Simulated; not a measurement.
Results of a calculation; reference values are marked as such.
The polonium ion Po81+, configuration [He] 2s1 (the NIST ground configuration).

Level of theory: Dirac Kohn-Sham, BLYP, spin-unpolarised, spherical densities, finite nucleus; Fermi nuclear charge, rms radius 5.5628 fm (a radial shooting solver on a logarithmic mesh with Libxc functionals).

Energy parts (hartree):
total: -8787.4232
kinetic: 11134.1497
electron-nucleus: -20023.0380
Hartree: 173.4839
exchange-correlation: -72.0188

Orbitals (lengths in bohr, moments of r in powers of bohr; <r^-3> diverges for s and p1/2):
orbital,occ.,eigenvalue (hartree),<r^4>,<r^-3>,<1/r>
1s1/2,2,-3833.873,3.064e-07,-,105.5
2s1/2,1,-965.2676,0.00003651,-,27.46

The highest occupied level is 2s1/2 at -26266 eV. For comparison, the ionisation energy in NIST's Atomic Spectra Database is 26390.4 eV (theoretical). In exact Kohn-Sham theory the highest level is minus the ionisation energy; the functional's error, spin-orbit coupling or QED terms that a run lacks, the filling of open shells and the uncertainty of a tabulated value can all part the two. The electron density at the nucleus is 2.872e+06 e/bohr^3. The density falls to 0.001 e/bohr^3 at r = 0.24 bohr. Summed over all electrons, <r^2> = 0.005255 bohr^2, which gives a Langevin (diamagnetic) susceptibility term of -0.00416 x 10^-6 cm^3/mol.

Beside tabulated values, note that spin-unpolarised runs miss the spin-polarisation part of the exchange energy of open shells.

Run time: the calculation behind this took 0.03 s (wall time) on one thread (processor not recorded).
